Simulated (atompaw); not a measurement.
# What the settings do to the PAW (atompaw) potential of Cr (Z = 24)

Base potential:

Cr, PAW, made with atompaw 4.2.0.5 (PBE, scalar-relativistic). Core [Ar], reference 3d5 4s0.5 4p0.5. Waves: 4s (bound): rc 2.35 bohr; 4s channel at 0.35 Ry: rc 2.35 bohr; 4p (bound): rc 3.00 bohr; 4p channel at 2.8 Ry: rc 3.00 bohr; 3d (bound): rc 1.35 bohr; 3d channel at 2.5 Ry: rc 1.35 bohr; 4f channel at 0.4 Ry: rc 3.00 bohr; 4f channel at 2.85 Ry: rc 3.00 bohr. Local part: vpsmatchnc scheme with l = 4 at 0.5 Ry, radius 2.15 bohr. Core correction: smooth core density matched at 1.95 bohr. Augmentation charge: sinc compensation charge, radius 2.55 bohr; PAW radius 3.00 bohr; waves and projectors: custom rrkj gramschmidtortho.

Cutoffs, loose and tight: the cutoffs (Ry, on a coarse ladder) from which the occupation-weighted sum of valence levels, in a spherical-Bessel basis at the reference potential, stays within 10 and 1 mRy of its value at 400 Ry. They see the waves, projectors and local potential, not the compensation charge or the core. A dash means not determined.

A true bound ghost makes a file unfit for plane-wave use even where its test errors are small: the radial tests pick states by their node count and pass the ghost by.

```tsv
change	outcome	cutoff, loose	cutoff, tight	bound ghosts
base	generated	55 Ry	90 Ry	s
wave 4f channel at 0.4 Ry: rc 3.00 bohr becomes 4f channel at 3.11 Ry: rc 3.00 bohr	generated	55 Ry	90 Ry	s
core correction smooth core density matched at 1.30 bohr	generated	55 Ry	90 Ry	s
local potential vpsmatchnc scheme with l = 4 at 0.5 Ry, radius 2.02 bohr	generated	55 Ry	90 Ry	s
reference 3d5 4s0 4p0; removed wave 4f channel at 2.85 Ry: rc 3.00 bohr	failed: atompaw: The overlap operator has at least one negative eigenvalue!	–	–	–
wave 4f channel at 2.85 Ry: rc 3.00 bohr becomes 4f channel at 2.85 Ry: rc 2.72 bohr	generated	55 Ry	90 Ry	s
wave 4f channel at 2.85 Ry: rc 3.00 bohr becomes 4f channel at 2.85 Ry: rc 2.28 bohr	failed: atompaw: The overlap operator has at least one negative eigenvalue!	–	–	–
augmentation sinc compensation charge, radius 2.00 bohr; PAW radius 3.00 bohr; waves and projectors: custom rrkj gramschmidtortho	generated	55 Ry	90 Ry	s
all radii scaled by about 1.31 (s 3.08, p 3.94, d 1.78, f 3.94 bohr); local potential vpsmatchnc scheme with l = 4 at 0.5 Ry, radius 2.82 bohr; augmentation sinc compensation charge, radius 3.36 bohr; PAW radius 3.94 bohr; waves and projectors: custom rrkj gramschmidtortho; core correction smooth core density matched at 2.56 bohr	failed: atompaw: The overlap operator has at least one negative eigenvalue!	–	–	–
augmentation besselshape compensation charge, radius 2.55 bohr; PAW radius 3.00 bohr; waves and projectors: custom rrkj gramschmidtortho	generated	55 Ry	90 Ry	s
```

What comes out with this change to the base: augmentation sinc compensation charge, radius 2.55 bohr; PAW radius 3.00 bohr; waves and projectors: custom polynom vanderbiltortho?

outcome: generated; cutoff, loose: 55 Ry; cutoff, tight: 100 Ry; bound ghosts: s.

What comes out with this change to the base: waves 4s (bound); 4s channel at 0.35 Ry; 4p (bound); 4p channel at 2.8 Ry; 3d (bound); 3d channel at 2.5 Ry; 4f channel at 0.4 Ry; 4f channel at 2.85 Ry; augmentation sinc compensation charge, radius 2.55 bohr; PAW radius 3.00 bohr; waves and projectors: bloechl?

outcome: generated; cutoff, loose: 35 Ry; cutoff, tight: 50 Ry; bound ghosts: s.

Run times: 11 timed runs behind this (3 unconverged or failed) lasted 1.9 to 6.6 s of wall time each (median 6.1 s), on one thread (processor not recorded).
